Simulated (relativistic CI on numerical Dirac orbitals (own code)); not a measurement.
# Calculated levels, Cm51+

Computed by Dirac-Coulomb-Breit CI, separate exchange-only KLI orbitals for each configuration, model QED (radiative potential, 1s self-energy scaled to tabulated hydrogen-like ionisation energies), unscaled Slater integrals (own radial code, finite nucleus).

CI space (outside the closed core [Ar] 3d10): 4s2 4p6 4d9, 4s2 4p6 4d8 4f, 4s2 4p5 4d10, 4s2 4p5 4d9 4f, 4s 4p6 4d10, 4s 4p6 4d9 4f, 4s2 4p6 4d8 5s, 4s2 4p6 4d7 4f 5s, 4s2 4p6 4d8 5p, 4s2 4p6 4d8 5d, 4s2 4p5 4d9 5s. Double excitations out of closed p, d and f shells are left out; levels of such configurations are missing from the list, as are those of other unlisted configurations, and high levels can miss mixing partners.

The lowest level is 4s2 4p6 4d9 2D_5/2, with 100 % of that term; Hund's rules for 4s2 4p6 4d9 give 2D with J = 5/2, in agreement.

```
No.   Configuration  Term     J  E (cm⁻¹)    %     Next component (%)  Landé g  Lifetime (s)
  1     4s2 4p6 4d9    2D   5/2         0  100                           1.192              
  2     4s2 4p6 4d9    2D   3/2    553558  100                           0.791      3.68e-07
  3  4s2 4p6 4d8 4f   2F°   5/2   2402569   28                 27 4F°    1.134      8.35e-10
  4  4s2 4p6 4d8 4f   4P°   3/2   2417160   34                 20 4D°    1.466      1.92e-10
  5  4s2 4p6 4d8 4f   4F°   7/2   2425911   41                 18 2G°    1.154      9.11e-10
  6  4s2 4p6 4d8 4f   2I°  13/2   2451728   44                 32 4I°    1.065              
  7  4s2 4p6 4d8 4f   4G°   9/2   2463108   34                 21 2H°    1.106      2.36e-04
  8  4s2 4p6 4d8 4f   2F°   5/2   2465283   38                 19 4D°    1.100      5.14e-09
  9  4s2 4p6 4d8 4f   4H°  11/2   2479543   37                 28 2H°    1.095      4.21e-03
 10  4s2 4p6 4d8 4f   2G°   7/2   2504056   34                 23 4F°    1.073      3.11e-09
 11  4s2 4p6 4d8 4f   2D°   3/2   2511552   48                 22 4D°    0.912      1.91e-09
 12  4s2 4p6 4d8 4f   2H°   9/2   2534593   37                 24 2G°    1.026      3.30e-04
 13  4s2 4p6 4d8 4f   2P°   1/2   2542419   50                 46 4D°    0.416      1.72e-08
 14  4s2 4p6 4d8 4f   4I°  15/2   2588429   83                 17 2K°    1.170      3.15e-05
 15  4s2 4p6 4d8 4f   2P°   1/2   2592192   47                 30 2S°    1.286      1.16e-09
 16  4s2 4p6 4d8 4f   2G°   9/2   2598321   53                 31 4F°    1.153      3.64e-06
 17    4s2 4p5 4d10   2P°   3/2   2599127   43  30 4s2 4p6 4d8 4f 2P°    1.228      1.05e-10
 18  4s2 4p6 4d8 4f   4H°  13/2   2614987   69                 28 2I°    1.173      2.75e-05
 19  4s2 4p6 4d8 4f   2F°   5/2   2618634   50                 22 4G°    0.912      2.07e-08
 20  4s2 4p6 4d8 4f   2F°   7/2   2637904   49                 23 4D°    1.140      1.58e-09
 21  4s2 4p6 4d8 4f   2H°  11/2   2643049   46                 45 4G°    1.155      1.62e-05
 22  4s2 4p6 4d8 4f   2G°   9/2   2688221   45                 37 4F°    1.151      1.27e-05
 23  4s2 4p6 4d8 4f   4G°  11/2   2714908   50                 41 2H°    1.158      1.19e-05
 24  4s2 4p6 4d8 4f   2D°   5/2   2715073   45                 27 2F°    1.103      5.08e-10
 25  4s2 4p6 4d8 4f   2D°   3/2   2735666   36                 35 2P°    1.161      2.50e-11
 26  4s2 4p6 4d8 4f   4G°   7/2   2776339   26                 24 2G°    1.081      1.72e-12
 27    4s2 4p5 4d10   2P°   3/2   2780260   32  16 4s2 4p6 4d8 4f 2D°    1.349      1.99e-12
 28  4s2 4p6 4d8 4f   2F°   5/2   2782014   25                 21 4F°    1.124      1.60e-12
 29  4s2 4p6 4d8 4f   2F°   7/2   2796682   50                 23 4D°    1.147      3.37e-10
 30  4s2 4p6 4d8 4f   4F°   3/2   2932026   76                 13 2D°    0.538      8.26e-10
```

Energies count from the lowest computed level; ° marks odd parity; lifetimes are radiative, by E1, M1, E2, M2, E3 decay to levels of this space only; some are left blank where a channel outside the calculation adds to the decay or the decay crosses a small, uncertain gap.

The mean weight of the leading LS term, summed over parents, in these 30 levels is 48 %, and that of the leading jj configuration (from the same eigenvectors) 92 %, so jj coupling describes them better and the LS labels are nominal.

At this charge energies of transitions that change n are usually good to better than 1 %, and those within a shell (Δn = 0) to a few per cent.

LS names give the leading component of a level, which can be under half, so a name can repeat, a term be missing and a line seem to break the LS rules.

The run behind this took 0.69 s of wall time on one thread of Arm Neoverse V2. The host was shared, so the time is rough.
